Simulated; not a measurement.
Reaction (formal loss of a carbene): `C[O][Al]([OH])[O][SiH3]` → `[CH2]` (triplet) + `[OH][Al]([OH])[O][SiH3]`

Isolated molecules relaxed with PBE0-D4/def2-TZVP; ΔE leaves out vibrations. CBS: MP2 limit from def2 TZ/QZ plus the TZ coupled-cluster correction, frozen cores. This one scheme is used for every species. DFT in def2-TZVPP. Triplets are unrestricted, without spin–orbit coupling. One conformer a species, not always the lowest.

`C[O][Al]([OH])[O][SiH3]`:

Z-matrix (Å, degrees):
```
C
O 1 1.399
H 1 1.095 2 110.0
H 1 1.096 2 112.5 3 120.6
H 1 1.095 2 110.0 3 -118.8
Al 2 1.677 1 134.1 3 -120.6
O 6 1.675 2 120.8 1 -0.0
O 6 1.686 2 120.2 1 180.0
Si 7 1.623 6 164.7 2 -179.9
H 8 0.956 6 121.9 2 0.2
H 9 1.487 7 109.6 6 -177.9
H 9 1.488 7 110.6 6 -58.2
H 9 1.487 7 110.5 6 62.3
```

`[CH2]` (triplet):

Z-matrix (Å, degrees):
```
C
H 1 1.079
H 1 1.079 2 134.9
```

`[OH][Al]([OH])[O][SiH3]`:

Z-matrix (Å, degrees):
```
Si
O 1 1.624
H 1 1.487 2 110.4
H 1 1.487 2 109.5 3 -119.6
H 1 1.487 2 110.7 3 120.6
Al 2 1.675 1 162.6 3 -69.6
O 6 1.688 2 121.6 1 179.7
O 6 1.685 2 118.9 1 -0.3
H 7 0.955 6 123.0 2 0.0
H 8 0.956 6 122.0 2 -179.9
```

Is it downhill or uphill in electronic energy at CCSD(T)/CBS, and by how much? (Estimate.)

Computed: Uphill: ΔE = +372.6 kJ/mol.

What do these levels give: PBE0-D4, ωB97X-V, PBE, MP2/def2-TZVPP, CCSD/def2-TZVPP, CCSD(T)/def2-TZVPP? (Estimate.)

The calculation gave: PBE0-D4 374.0, ωB97X-V 390.1, PBE 377.9, MP2/def2-TZVPP 370.9, CCSD/def2-TZVPP 354.1, CCSD(T)/def2-TZVPP 364.0 kJ/mol.

Largest T1 diagnostic among the species: 0.012.

In def2-TZVPP, CCSD(T) changes the Hartree–Fock value by +123.1 kJ/mol (the triples alone add +9.9 kJ/mol) and MP2 changes it by +130.0 kJ/mol. From PBE to PBE0 (25 % exact exchange), in def2-TZVPP and without D4, ΔE moves by −8.7 kJ/mol.

Wall-clock times of runs on species here (3 to 13 atoms): PBE0-D4/def2-TZVPP single point (3 runs), 0.5 to 4.4 s each on 2 threads, plus one NVIDIA H100 GPU for one of the runs; PBE0-D4/def2-TZVP vibrational analysis (2 runs), 1.9 to 93 s each on 2 threads, plus one NVIDIA H100 GPU for one of the runs. The processor was AMD EPYC 7R13. The hosts and some GPUs were shared, so the times are rough. The program was a development build.
